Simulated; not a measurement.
All-electron atom: Cf4+ in [Rn] 5f8.

Calculated with a radial shooting solver on a logarithmic mesh with Libxc functionals: scalar-relativistic Kohn-Sham, PBE, spin-polarised, spherical densities, point nucleus; open shells are filled with parallel spins first (spin-orbit coupling, left out, can overturn this in heavy ions).

Energy parts (eV):
total: -896419.94
kinetic: 1088911.91
electron-nucleus: -2296965.01
Hartree: 326024.02
exchange-correlation: -14390.86

Orbitals (lengths in bohr, moments of r in powers of bohr; r(max) is where P^2 peaks; r(90%) holds 90 % of the orbital's charge):
orbital,occ.,eigenvalue (eV),r(max),<r^4>,r(90%)
1s up,1,-135883.2,0.007183,1.378e-07,0.0231
1s down,1,-135883.2,0.007183,1.378e-07,0.0231
2s up,1,-26078.51,0.04361,0.00001828,0.0813
2s down,1,-26078.48,0.04361,0.00001828,0.0813
2p up,3,-21113.34,0.03807,0.00001795,0.0809
2p down,3,-21113.31,0.03807,0.00001795,0.0809
3s up,1,-6750.589,0.1240,0.0006435,0.197
3s down,1,-6749.738,0.1240,0.0006434,0.197
3p up,3,-5394.181,0.1286,0.0008124,0.210
3p down,3,-5393.276,0.1286,0.0008123,0.210
3d up,5,-4340.200,0.1055,0.0006332,0.198
3d down,5,-4339.487,0.1055,0.0006331,0.198
4s up,1,-1816.692,0.2754,0.01259,0.412
4s down,1,-1816.152,0.2754,0.01259,0.412
4p up,3,-1375.302,0.2978,0.01817,0.453
4p down,3,-1374.860,0.2978,0.01816,0.453
4d up,5,-974.0607,0.3003,0.02241,0.479
4d down,5,-973.5641,0.3003,0.02238,0.479
4f up,7,-563.3133,0.2576,0.02338,0.485
4f down,7,-562.5058,0.2577,0.02329,0.485
5s up,1,-451.2831,0.5632,0.2095,0.829
5s down,1,-448.6816,0.5624,0.2076,0.827
5p up,3,-311.1176,0.6299,0.3530,0.946
5p down,3,-307.7670,0.6286,0.3497,0.944
5d up,5,-175.1634,0.7035,0.6754,1.12
5d down,5,-171.2468,0.7014,0.6731,1.11
5f up,7,-50.5168,0.8572,3.455,1.67
5f down,1,-46.6768,0.8559,3.883,1.72
6s up,1,-101.5667,1.171,4.479,1.79
6s down,1,-98.1676,1.176,4.668,1.81
6p up,3,-66.4928,1.398,10.20,2.20
6p down,3,-64.0676,1.412,10.88,2.24

The highest occupied level is 5f down at -46.677 eV. The density falls to 0.001 e/bohr^3 at r = 3.22 bohr.

Run time: the calculation behind this took 0.4 s of wall time on one thread (processor not recorded).
